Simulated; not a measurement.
## Molecular dynamics of H

Input:

```yaml
crystal:
  lattice:
    - [7.306144, 0.0, 0.0]
    - [0.0, 7.306144, 0.0]
    - [0.0, 0.0, 7.306144]
  atoms:
    - { symbol: H, position: [0.13758199, 0.42531401, 0.28803029] }
    - { symbol: H, position: [0.14386543, 0.4767319, 0.19819114] }
    - { symbol: H, position: [0.92312872, 0.97902225, 0.38477494] }
    - { symbol: H, position: [0.94952495, 1.01010916, 0.47962039] }
    - { symbol: H, position: [0.76729375, 0.92848631, 0.95419293] }
    - { symbol: H, position: [0.74132296, 0.92298992, 0.85418276] }
    - { symbol: H, position: [0.70656444, 0.54408999, 0.76265352] }
    - { symbol: H, position: [0.6980597, 0.44804732, 0.7948724] }
    - { symbol: H, position: [0.19553819, 0.86281996, 0.68095727] }
    - { symbol: H, position: [0.19085828, 0.9335682, 0.60645018] }
    - { symbol: H, position: [0.72485757, 0.22772697, 0.2267341] }
    - { symbol: H, position: [0.74454161, 0.21918655, 0.12552651] }
    - { symbol: H, position: [0.4617032, -0.04951582, 0.13631801] }
    - { symbol: H, position: [0.49194362, 0.04747553, 0.15357169] }
    - { symbol: H, position: [0.65840019, 0.57141442, 0.09651887] }
    - { symbol: H, position: [0.59410034, 0.63082631, 0.04459536] }
    - { symbol: H, position: [0.10221488, 0.69295904, 0.89193863] }
    - { symbol: H, position: [0.07055649, 0.61085348, 0.83757553] }
    - { symbol: H, position: [0.88343107, 0.65386666, 0.5294892] }
    - { symbol: H, position: [0.90856914, 0.57401065, 0.46883858] }
basis:
  ecutwfc: 420.0
kpoints:
  mp_grid: { grid: [1, 1, 1] }
hamiltonian:
  xc: pbe
  dispersion: d3bj
scf:
  occupations: { method: fermi_dirac, width: 0.02 }
  lower_state_search: "off"
md:
  timestep: 0.5
  n_steps: 300
  ensemble: nvt_langevin
  temperature: 1000.0
  initial_velocities: maxwell_boltzmann
  seed: 661605
  friction: 0.02
  masses: [{ species: H, mass: 2.014 }]
```

Launched with:

```bash
$ dft run input.yaml --threads 1 --pin off --max-ram 3072MiB --backend cpu --events-out ev --progress --plain --runs-dir out
```

It starts from a partly relaxed structure (largest force component 0.23 eV/Å).

Output, in part (step lines):

```
md step     0: t =     0.00 fs  T =   950.0 K  F+E_penalty+E_count = -317.48712505 eV  E_kin = 2.455940 eV  (6 SCF iters)
md step     1: t =     0.50 fs  T =   917.3 K  F+E_penalty+E_count = -317.46097398 eV  E_kin = 2.371330 eV  (6 SCF iters)
md step     2: t =     1.00 fs  T =   921.3 K  F+E_penalty+E_count = -317.39911015 eV  E_kin = 2.381790 eV  (6 SCF iters)
md step     3: t =     1.50 fs  T =   903.9 K  F+E_penalty+E_count = -317.32676296 eV  E_kin = 2.336705 eV  (5 SCF iters)
md step     4: t =     2.00 fs  T =   913.6 K  F+E_penalty+E_count = -317.26512297 eV  E_kin = 2.361808 eV  (5 SCF iters)
md step     5: t =     2.50 fs  T =   816.6 K  F+E_penalty+E_count = -317.23215168 eV  E_kin = 2.111015 eV  (5 SCF iters)
md step     6: t =     3.00 fs  T =   832.8 K  F+E_penalty+E_count = -317.24057169 eV  E_kin = 2.152899 eV  (5 SCF iters)
md step     7: t =     3.50 fs  T =   847.7 K  F+E_penalty+E_count = -317.27321725 eV  E_kin = 2.191456 eV  (5 SCF iters)
[... lines left out ...]
md step   299: t =   149.50 fs  T =  1079.2 K  F+E_penalty+E_count = -316.98527646 eV  E_kin = 2.789971 eV  (5 SCF iters)
md step   300: t =   150.00 fs  T =  1118.0 K  F+E_penalty+E_count = -317.12438329 eV  E_kin = 2.890291 eV  (6 SCF iters)
```

The steps, from the saved trajectory:

| time (fs) | T (K) | potential energy less start (eV) |
| --- | --- | --- |
| 0.0 | 950 | 0.000 |
| 5.0 | 828 | 0.129 |
| 10.0 | 1098 | 0.170 |
| 15.0 | 1057 | 0.288 |
| 20.0 | 892 | 0.469 |
| 25.0 | 879 | 0.388 |
| 30.0 | 990 | 0.477 |
| 35.0 | 1092 | 0.176 |
| 40.0 | 1155 | 0.257 |
| 45.0 | 1247 | 0.035 |
| 50.0 | 1234 | 0.401 |
| 55.0 | 1137 | 0.578 |
| 60.0 | 1128 | 0.907 |
| 65.0 | 934 | 1.040 |
| 70.0 | 905 | 0.866 |
| 75.0 | 1113 | 0.747 |
| 80.0 | 1141 | 0.559 |
| 85.0 | 1074 | 0.626 |
| 90.0 | 1090 | 0.744 |
| 95.0 | 1222 | 0.534 |
| 100.0 | 1049 | 0.657 |
| 105.0 | 1143 | 0.355 |
| 110.0 | 1065 | 0.648 |
| 115.0 | 936 | 0.949 |
| 120.0 | 712 | 0.850 |
| 125.0 | 862 | 0.700 |
| 130.0 | 1072 | 0.414 |
| 135.0 | 1151 | 0.320 |
| 140.0 | 1201 | 0.128 |
| 145.0 | 1092 | 0.147 |
| 150.0 | 1118 | 0.363 |

All steps were run. A run of 0.15 ps of so small a system gives no equilibrium averages. Limits of this set-up: coarse k mesh.

Mean squared displacements from the first frame to the last, about the centre of mass: H 6.44 Å².

Last frame:

```xyz
20
Lattice="7.3061 0.0000 0.0000 0.0000 7.3061 0.0000 0.0000 0.0000 7.3061" Properties=species:S:1:pos:R:3
H 2.559 3.043 1.314
H 2.557 2.580 1.989
H 7.174 7.817 3.336
H 7.466 7.200 3.833
H 5.161 5.923 6.184
H 5.598 5.436 5.905
H 4.178 3.424 4.348
H 4.490 2.960 3.971
H 1.712 8.447 7.472
H 1.071 8.843 7.470
H 6.196 1.931 -0.927
H 5.918 2.467 -0.491
H 3.017 -0.769 3.009
H 2.690 -1.474 3.266
H 5.714 7.294 0.997
H 6.307 7.062 1.323
H 3.301 1.532 4.651
H 3.079 1.104 5.230
H 6.694 3.914 2.143
H 6.665 3.224 1.949
```

The run took 3.6 min on 1 thread of Arm Neoverse V2, with other jobs on the host, peak memory 0.31 GiB.
